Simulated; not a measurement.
Results of a calculation; reference values are marked as such.
Problem. These are the eigenvalues of the occupied orbitals of an atom or ion with whole-number occupations (eV). Level of theory: scalar-relativistic Kohn-Sham, PBE, spin-polarised, spherical densities, point nucleus (a radial shooting solver on a logarithmic mesh with Libxc functionals).

| orbital | eigenvalue |
|---|---|
| 1s down | -170823.9 |
| 1s up | -170823.9 |
| 2s up | -34034.36 |
| 2s down | -34034.25 |
| 2p up | -26234.58 |
| 2p down | -26234.48 |
| 3s up | -9014.725 |
| 3s down | -9014.693 |
| 3p up | -6922.366 |
| 3p down | -6922.333 |
| 3d up | -5555.818 |
| 3d down | -5555.747 |
| 4s up | -2522.367 |
| 4s down | -2522.281 |
| 4p up | -1845.513 |
| 4p down | -1845.438 |
| 4d up | -1324.809 |
| 4d down | -1324.718 |
| 4f up | -822.8655 |
| 4f down | -822.7793 |
| 5s up | -640.4460 |
| 5s down | -640.2332 |
| 5p up | -419.1608 |
| 5p down | -418.9830 |
| 5d up | -234.2913 |
| 5d down | -234.1212 |
| 6s up | -127.4175 |
| 6s down | -126.3720 |
| 6p up | -73.0209 |
| 6p down | -70.9100 |
| 5f up | -65.0412 |
| 5f down | -64.5372 |
| 6d up | -31.9951 |

Which element is it, and in what charge state? The configuration may be excited. Open shells, if any, are filled with parallel spins first.

Solution. Z = 107, bohrium, charge +3: Bh3+ in [Rn] 5f14 6d4. The list shows which subshells hold electrons but not how many an open one holds; the 1s level, -6277.7 hartree, gives Z - s = 112.1 by -(Z - s)^2/2, which with screening and relativity narrows Z to a few neighbours, and the depths of the outer levels then fix element, charge and occupations together.

The run behind this needed 0.38 s of wall time on one thread (processor not recorded).
